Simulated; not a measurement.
Geometry optimisation, RKS PBE/def2-SVP.

input.yaml

```yaml
crystal:
  periodic: [false, false, false]
  atoms:
    - { symbol: W, position_ang: [0.0, 0.0, 0.0] }
    - { symbol: O, position_ang: [0.0, 0.0, 2.29] }
    - { symbol: H, position_ang: [-0.9095, -0.2814, 2.6271] }
    - { symbol: H, position_ang: [1.72, 0.0, 0.0] }
    - { symbol: F, position_ang: [0.0, 1.85, 0.0] }
    - { symbol: H, position_ang: [-1.72, 0.0, 0.0] }
    - { symbol: H, position_ang: [0.0, -1.72, 0.0] }
    - { symbol: F, position_ang: [0.0, 0.0, -1.85] }
    - { symbol: O, position_ang: [1.4721, 1.5335, 0.7063] }
    - { symbol: Si, position_ang: [2.8411, 1.2047, 1.6229] }
    - { symbol: H, position_ang: [3.1475, -0.2207, 1.5472] }
    - { symbol: H, position_ang: [3.9699, 1.9726, 1.1056] }
    - { symbol: H, position_ang: [2.5972, 1.5762, 3.0136] }
    - { symbol: H, position_ang: [0.9164, 0.9546, 1.8652] }
basis:
  gaussian: { orbitals: def2-SVP }
hamiltonian:
  xc: pbe
relax:
  f_tol: 0.15
  max_steps: 25
  restrain:
    - { distance: [0, 8], at: 1.94, k: 30.0 }
    - { distance: [13, 1], at: 1.01, k: 30.0 }
    - { distance: [0, 1], at: 3.14, k: 30.0 }
    - { distance: [13, 8], at: 2.21, k: 30.0 }
```

Launched with:

```bash
$ dft run input.yaml --threads 4 --pin off --max-ram 5120MiB --backend cpu --events-out ev --progress --plain --runs-dir out
```

Task: Where does it end, and by what steps?

Result: The run ended unconverged. The restraints hold the end off the free minimum; the threshold counts their pulls, which the force column leaves out. Restrained pairs: W1–O9 (2.24 → 1.91 Å), O2–H14 (1.39 → 0.99 Å), W1–O2 (2.29 → 3.13 Å), O9–H14 (1.41 → 2.21 Å). After 24 steps the energy has fallen by 8.999 eV (the restraints' own energy left out); H6 moved furthest, 1.81 Å. The start is strongly strained (largest force component 11 eV/Å), so its close contacts needn't be bonds.

```tsv
step	energy less start (eV)	largest force component (eV/Å)	accepted
0	0.0000	11.240	yes
1	-1.9818	7.966	yes
2	-3.6091	5.707	yes
3	-5.9009	2.515	yes
4	-7.2443	1.378	yes
5	-8.0071	0.982	yes
6	-8.2630	2.116	yes
7	-8.3683	1.268	yes
8	-8.5319	0.819	yes
9	-8.6966	1.044	yes
10	-8.7668	0.753	yes
11	-8.8208	0.991	yes
12	-8.8105	1.587	no
13	-8.8528	0.730	yes
14	-8.8634	0.758	yes
15	-8.8731	0.870	yes
16	-8.8673	1.304	no
17	-8.8938	0.943	yes
18	-8.9062	0.918	yes
19	-8.9189	0.919	yes
20	-8.9226	1.286	yes
21	-8.9542	1.035	yes
22	-8.9740	0.978	yes
23	-8.9814	0.987	yes
24	-8.9994	0.865	yes
```

```xyz
14
Properties=species:S:1:pos:R:3
W 0.275 0.254 -0.119
O -1.044 0.484 2.716
H -1.447 1.250 2.241
H 1.702 -0.002 -1.009
F -0.922 1.773 0.141
H -0.421 -1.191 0.393
H 0.976 -1.285 -0.553
F -0.407 0.238 -1.848
O 1.499 0.604 1.302
Si 3.151 0.925 1.637
H 3.912 -0.362 1.542
H 3.650 1.923 0.636
H 3.210 1.486 3.025
H -0.099 0.772 2.825
```

Run time: 69 s on 4 threads of Arm Neoverse V2 (shared host), peak memory 0.23 GiB.
